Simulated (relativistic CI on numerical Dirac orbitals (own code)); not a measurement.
Radial Dirac CI calculation of Sg III.

Command:

```sh
python run_levels.py task.json out
```

Input:

```
atom Sg  Z=106  charge=2  electrons=104
nucleus A=269  rms_radius_fm=5.9666
hamiltonian dirac-coulomb  breit=on  qed=on  c_scale=1
orbitals kli  potential=per-configuration
slater_scale 1
correlation none
mixing on
grid step=0.0125 r_max=323.7
scf mixing=0.4 start=green max_iterations=150 tolerance=2e-08 node_fill=0.05
configurations
  [Rn] 5f14 6d3 7s
  [Rn] 5f14 6d2 7s2
  [Rn] 5f14 6d4
  [Rn] 5f14 6d3 7p
  [Rn] 5f14 6d 7s2 7p
end
```

Output:

```
SCF 1: [Rn] 5f14 6d3 7s
 iter      energy (Ha)   residual   last orbital (Ha)
    1    -40657.218101   3.13e+00     -1.61403
    2    -40716.821285   1.33e+00     -1.03301
    3    -40721.870335   5.01e-01     -0.90883
    4    -40722.652431   2.48e-01     -0.94854
    5    -40722.791916   4.82e-02     -0.95308
    6    -40722.816575   1.15e-02     -0.96277
    7    -40722.816671   4.49e-03     -0.96593
    8    -40722.817633   4.81e-04     -0.96681
    9    -40722.817898   6.07e-04     -0.96719
   10    -40722.817773   3.57e-06     -0.96709
   11    -40722.817774   8.10e-07     -0.96710
   12    -40722.817774   1.19e-07     -0.96710
   13    -40722.817774   7.41e-09     -0.96710
SCF 2: [Rn] 5f14 6d2 7s2
 iter      energy (Ha)   residual   last orbital (Ha)
    1    -40658.398415   3.11e+00     -1.61403
    2    -40716.810961   1.33e+00     -1.04686
    3    -40721.911287   4.96e-01     -0.92349
    4    -40722.494168   3.34e-01     -0.96025
    5    -40722.806054   5.74e-02     -0.99590
    6    -40722.836252   1.18e-02     -1.00767
    7    -40722.837641   4.13e-03     -1.01269
    8    -40722.838376   1.34e-03     -1.01356
    9    -40722.838842   5.65e-04     -1.01433
   10    -40722.838713   1.41e-05     -1.01425
   11    -40722.838716   2.83e-06     -1.01426
   12    -40722.838716   1.37e-07     -1.01426
   13    -40722.838716   8.75e-08     -1.01426
   14    -40722.838716   6.70e-09     -1.01426
SCF 3: [Rn] 5f14 6d4
 iter      energy (Ha)   residual   last orbital (Ha)
    1    -40655.954588   3.14e+00     -2.18639
      ... 25 steps not shown
SCF 5: [Rn] 5f14 6d 7s2 7p
 iter      energy (Ha)   residual   last orbital (Ha)
    1    -40659.621458   3.10e+00     -0.92939
    2    -40716.493237   1.33e+00     -0.66768
    3    -40721.665294   4.93e-01     -0.61983
    4    -40722.519997   1.58e-01     -0.63104
    5    -40722.564801   3.54e-02     -0.62474
    6    -40722.561276   1.75e-02     -0.62390
    7    -40722.565588   2.90e-03     -0.62488
    8    -40722.566700   1.53e-03     -0.62522
    9    -40722.566413   1.63e-04     -0.62510
   10    -40722.566371   2.78e-05     -0.62508
   11    -40722.566376   1.57e-06     -0.62509
   12    -40722.566376   2.70e-08     -0.62509
   13    -40722.566376   3.73e-09     -0.62509
orbital energies (Ha): 5f5/2 -1.9912  5f7/2 -1.8574  6s -4.1353  6p1/2 -3.0368  6p3/2 -2.1076  6d3/2 -0.9426  6d5/2 -0.8796  7s -0.9671
configuration averages (Ha): Dirac-Coulomb, Breit, QED
  6d3 7s                      -40722.817774   64.051961   46.125784
  6d2 7s2                     -40722.838716   64.053029   46.127639
  6d4                         -40722.756426   64.050919   46.124002
  6d3 7p                      -40722.530060   64.051775   46.124412
  6d 7s2 7p                   -40722.566376   64.054040   46.128318
levels: no., configuration, term, J, E (cm-1), weight
   1 6d3 7s                 5F   1                0.0  0.86
   2 6d3 7s                 5F   2             2190.2  0.74
   3 6d3 7s                 3P   0             2312.1  0.33
   4 6d2 7s2                3F   2             5254.9  0.45
   5 6d3 7s                 3P   1             6149.8  0.38
   6 6d3 7s                 5F   3             6431.7  0.93
   7 6d2 7s2                3F   2             8006.4  0.27
   8 6d3 7s                 5F   4            10271.3  0.88
   9 6d2 7s2                3F   3            12982.5  0.64
  10 6d3 7s                 5F   5            13727.1  0.75
  11 6d3 7s                 5P   2            16147.7  0.27
  12 6d3 7s                 5P   1            16898.9  0.69
  13 6d2 7s2                3F   4            17137.3  0.33
  14 6d4                    5D   0            17718.9  0.66
lowest total energy -40612.791178 Ha
end: converged
```

Against the reference input this run has: end of the grid at 323.7 bohr. The reference run ends at -40612.791178 Ha with Breit and QED terms. The change (end of the grid at 323.7 bohr) leaves the energy and the levels as they were.

With so few configurations and no correlation, terms lie too far apart (by 10 to 50 % or more near neutrality), their order can be wrong, and levels of other configurations are missing. Terms and fine structure of an open d or f shell near neutrality can be off by tens of per cent either way.

Run time about 1 s of CPU on one thread of Neoverse-V1 (shared host).
